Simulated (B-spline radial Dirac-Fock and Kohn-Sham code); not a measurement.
**Magnetic form factor of the 5f shell of Th²⁺**

System: Th²⁺, configuration [Rn] 5f1 6d1.

Method: relativistic Hartree-Fock (Dirac-Fock) wave functions, averaged over the configuration. Computed with an atomic code on a B-spline grid. ⟨j_K⟩ is the integral of the 5f radial density with the spherical Bessel function j_K(4πsr), s = sin θ/λ.

| s (Å⁻¹) | ⟨j0⟩ | ⟨j2⟩ | ⟨j4⟩ | ⟨j6⟩ |
| --- | --- | --- | --- | --- |
| 0 | 1.0000 | 0.0000 | 0.0000 | 0.0000 |
| 0.05 | 0.9422 | 0.0227 | 0.0003 | 0.0000 |
| 0.1 | 0.7926 | 0.0777 | 0.0037 | 0.0001 |
| 0.15 | 0.6033 | 0.1377 | 0.0140 | 0.0012 |
| 0.2 | 0.4204 | 0.1820 | 0.0310 | 0.0042 |
| 0.25 | 0.2691 | 0.2034 | 0.0510 | 0.0099 |
| 0.3 | 0.1558 | 0.2043 | 0.0699 | 0.0178 |
| 0.35 | 0.0774 | 0.1908 | 0.0849 | 0.0267 |
| 0.4 | 0.0272 | 0.1688 | 0.0949 | 0.0357 |
| 0.45 | -0.0022 | 0.1429 | 0.1000 | 0.0439 |
| 0.5 | -0.0168 | 0.1165 | 0.1007 | 0.0507 |
| 0.6 | -0.0208 | 0.0696 | 0.0925 | 0.0593 |
| 0.7 | -0.0106 | 0.0355 | 0.0769 | 0.0617 |
| 0.8 | 0.0013 | 0.0139 | 0.0593 | 0.0590 |
| 0.9 | 0.0103 | 0.0023 | 0.0427 | 0.0532 |
| 1 | 0.0155 | -0.0027 | 0.0288 | 0.0456 |
| 1.1 | 0.0173 | -0.0035 | 0.0179 | 0.0375 |
| 1.2 | 0.0168 | -0.0023 | 0.0101 | 0.0297 |
| 1.4 | 0.0123 | 0.0023 | 0.0015 | 0.0167 |
| 1.6 | 0.0070 | 0.0059 | -0.0010 | 0.0079 |

Radial moments of the shell: ⟨r²⟩ = 3.259, ⟨r⁴⟩ = 22.99, ⟨r⁶⟩ = 307.4 in powers of bohr.
